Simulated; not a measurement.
The numbers below are computed, except where a source is named.
Db+, configuration [Rn] 5f14 6d2 7s2 (the NIST ground configuration). Code: a radial shooting solver on a logarithmic mesh with Libxc functionals. Model: scalar-relativistic Kohn-Sham, BLYP, spin-unpolarised, spherical densities, finite nucleus; Fermi nuclear charge, rms radius 5.96 fm (estimated from 0.836 A^(1/3) + 0.57 fm).

Radial electron density D(r) = 4 pi r^2 rho(r):

r (bohr),D(r) (e/bohr)
0.0005596,23.58
0.0007768,34.67
0.001078,49.88
0.001485,69.23
0.002062,93.41
0.002839,119.3
0.003941,143.5
0.005471,158.2
0.007534,157.7
0.01046,144.4
0.01452,137.0
0.01999,158.6
0.02776,201.8
0.03853,211.8
0.05306,177.6
0.07366,182.6
0.1014,212.2
0.1408,160.3
0.1955,148.1
0.2692,151.1
0.3737,76.58
0.5188,61.49
0.7144,50.12
0.9918,27.17
1.377,13.12
1.896,5.060
2.632,2.017
3.625,0.7522
5.032,0.1315
6.985,0.007201

D(r) has 5 maxima, at r = 0.00632, 0.0347, 0.0990, 0.237, 0.544 bohr, and minima at 0.0138, 0.0613, 0.171, 0.468 bohr, inside which lie 1.80, 10.63, 30.26, 63.19 electrons.

Cost: the run behind this needed 0.2 s on one thread (processor not recorded).
